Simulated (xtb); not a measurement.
xtb input (GFN-FF):

```bash
xtb mol.xyz --gfnff --opt tight --chrg 0 --uhf 0
```
mol.xyz:
```
14

F      0.97272765     1.36834097    -1.43399398
H     -0.00015240     1.35930830    -1.26997518
O     -1.80058788    -0.01989476     1.32321743
H     -1.11414281    -0.73527553     1.34000439
H     -1.73281661     0.43264982     2.16928368
O      2.08891159    -0.81605466    -0.30246801
H      1.73767591    -0.03581553    -0.77893499
H      2.93452408    -0.54502339     0.06709680
O     -1.43884068     1.24647832    -0.97422846
H     -1.62851306     0.82308786    -0.09251102
H     -1.97992608     2.03762535    -1.04787812
O      0.16878109    -1.83915767     1.30273430
H     -0.02410368    -2.72546347     0.98236027
H      0.90679301    -1.49713195     0.74245781
```

End of the output:

```
         :::::::::::::::::::::::::::::::::::::::::::::::::::::
         ::                     SUMMARY                     ::
         :::::::::::::::::::::::::::::::::::::::::::::::::::::
         :: total energy              -1.526823443688 Eh    ::
         :: gradient norm              0.000687380736 Eh/a0 ::
         ::.................................................::
         :: bond energy               -1.214677294199 Eh    ::
         :: angle energy               0.002266514038 Eh    ::
         :: torsion energy             0.000000000000 Eh    ::
         :: repulsion energy           0.137410865398 Eh    ::
         :: electrostat energy        -0.425118155105 Eh    ::
         :: dispersion energy         -0.002631851964 Eh    ::
         :: HB energy                 -0.024073521856 Eh    ::
         :: XB energy                  0.000000000000 Eh    ::
         :: bonded atm energy          0.000000000000 Eh    ::
         :: external energy            0.000000000000 Eh    ::
         :: add. restraining           0.000000000000 Eh    ::
         :: total charge               0.000000000000 e     ::
         :::::::::::::::::::::::::::::::::::::::::::::::::::::

           -------------------------------------------------
          |                Property Printout                |
           -------------------------------------------------

molecular dipole:
                 x           y           z       tot (Debye)
 q only:       -0.299      -0.258       0.429       1.482
           -------------------------------------------------
          |                Geometry Summary                 |
           -------------------------------------------------

      molecular mass/u    :       92.0674896
   center of mass at/Å    :        0.0488076       0.0679994      -0.0541765
  moments of inertia/u·Å² :        0.2720447E+03   0.2809761E+03   0.5526468E+03
rotational constants/cm⁻¹ :        0.6196640E-01   0.5999668E-01   0.3050345E-01

 * 9 selected distances

     #   Z          #   Z                                           value/Å
     1   9 F        2   1 H                                       0.9407527 (min)
     3   8 O        4   1 H                                       0.9754538 (max)
     3   8 O        5   1 H                                       0.9687003
     6   8 O        7   1 H                                       0.9704512
     6   8 O        8   1 H                                       0.9687320
     9   8 O       10   1 H                                       0.9743169
     9   8 O       11   1 H                                       0.9669878
    12   8 O       13   1 H                                       0.9693286
    12   8 O       14   1 H                                       0.9753349

 * 2 distinct bonds (by element types)

   Z      Z             #   av. dist./Å        max./Å        min./Å
   1 H    8 O           8     0.9711632     0.9754538     0.9669878
   1 H    9 F           1     0.9407527     0.9407527     0.9407527

optimized geometry written to: xtbopt.xyz
Note: The following floating-point exceptions are signalling: IEEE_UNDERFLOW_FLAG IEEE_DENORMAL
normal termination of xtb

           -------------------------------------------------
          | TOTAL ENERGY               -1.526823443688 Eh   |
          | GRADIENT NORM               0.000687380736 Eh/α |
           -------------------------------------------------
########################################################################
[WARNING] Runtime exception occurred
-1- gfnff_setup: Could not read topology file.
########################################################################

------------------------------------------------------------------------
------------------------------------------------------------------------
 total:
 SCF:
 ANC optimizer:
```
